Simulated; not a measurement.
Consider the cleavage of the B–B bond: `CBBC` + `NC=[Se]` → `CBNC=[Se]` + `BC`.

Program: an electronic-structure code. Geometries: PBE0-D4/def2-TZVP. ΔE: electronic, gas phase. CCSD(T)/CBS is the MP2 limit (def2-TZVPP, def2-QZVPP) plus CCSD(T) − MP2 in def2-TZVPP, frozen cores. This one scheme is used for every species. DFT in def2-TZVPP. For Se outer-core shells are correlated without core-valence functions, which leaves a few kJ/mol of doubt a bond. Scalar relativity is left out up to krypton. One conformer a species, not always the lowest.

```tsv
level	ΔE (kJ/mol)
ωB97M-V	-127.8
PBE	-113.7
```

Q: What does CCSD(T)/CBS give? (Estimate.)

A: The calculation gave: -133.5 kJ/mol. The listed levels differ from it by 5.7, 19.8 kJ/mol.

Largest T1 diagnostic among the species: 0.017.

From PBE to PBE0 (25 % exact exchange), in def2-TZVPP and without D4, ΔE moves by −4.6 kJ/mol. Leaving LDA and LC-ωPBE aside and taking each functional with its dispersion term where it has one, the values, not all of them listed here, spread over 15.9 kJ/mol, from BHLYP-D4 to PBE-D4. LDA lies −6.7 kJ/mol from PBE without D4.

CCSD(T)/CBS has its own doubt, a few kJ/mol and more with outer-core shells, so smaller differences from it don't rank the levels.

Wall-clock times of runs on species here (6 to 12 atoms): PBE-D4/def2-TZVPP single point (4 runs), 1.5 to 3.2 s each; CCSD(T)/def2-TZVPP single point (4 runs), 7 s to 7 min each. They ran on 2 to 4 threads of Arm Neoverse V1 or Arm Neoverse V2 (where recorded). Some hosts were shared with other jobs. The program was a development build.
